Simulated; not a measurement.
CH₆BrNSi, SMILES `C[SiH](N)Br`. Total charge 0; spin multiplicity 1.

```xyz
10

C     0.140   -1.014    0.977
Si   -0.484    0.061   -0.398
N     0.787    1.015   -1.020
Br   -2.196    1.264    0.442
H     0.546   -0.404    1.788
H     0.927   -1.677    0.611
H    -0.671   -1.619    1.388
H    -1.074   -0.688   -1.530
H     1.382    1.526   -0.387
H     0.644    1.536   -1.871
```

Q: What are the harmonic wavenumbers in cm⁻¹ at PBE0-D4/def2-TZVP (finite differences of forces, unscaled)? (Estimate.)

A: the program gave: 153, 170, 194, 235, 286, 389, 470, 640, 708, 756, 834, 862, 901, 928, 1279, 1443, 1446, 1586, 2247, 3054, 3139, 3149, 3595, 3686.

Q: Is this a minimum?

A: Yes, all 24 modes are real.

Q: Give the ideal-gas thermochemistry at 298.15 K and 1 bar (rigid rotor, harmonic oscillator; point group C1, symmetry number 1).

A: Zero-point energy 192.3 kJ/mol; H(298) − E = 212.5 kJ/mol; entropy 342.9 J/(mol·K), of which translation 170.5, rotation 114.1, vibration 58.3; G(298) − E = 110.3 kJ/mol.

Q: And at 400, 500, 600, 800 and 1000 K?

A: 
```
T (K)  H − E (kJ/mol)  S (J/mol/K)  G − E (kJ/mol)
  400           224.1        376.2            73.6
  500           237.1        405.1            34.6
  600           251.3        431.0            -7.3
  800           282.7        476.0           -98.1
 1000           317.1        514.3          -197.2
```

Wall times of runs on this molecule (10 atoms): PBE0-D4/def2-TZVP relaxation, 20 s; PBE0-D4/def2-TZVP vibrational analysis, 1.8 min. They ran on 4 threads of Arm Neoverse V2. The hosts were shared with other jobs. The program was a development build.
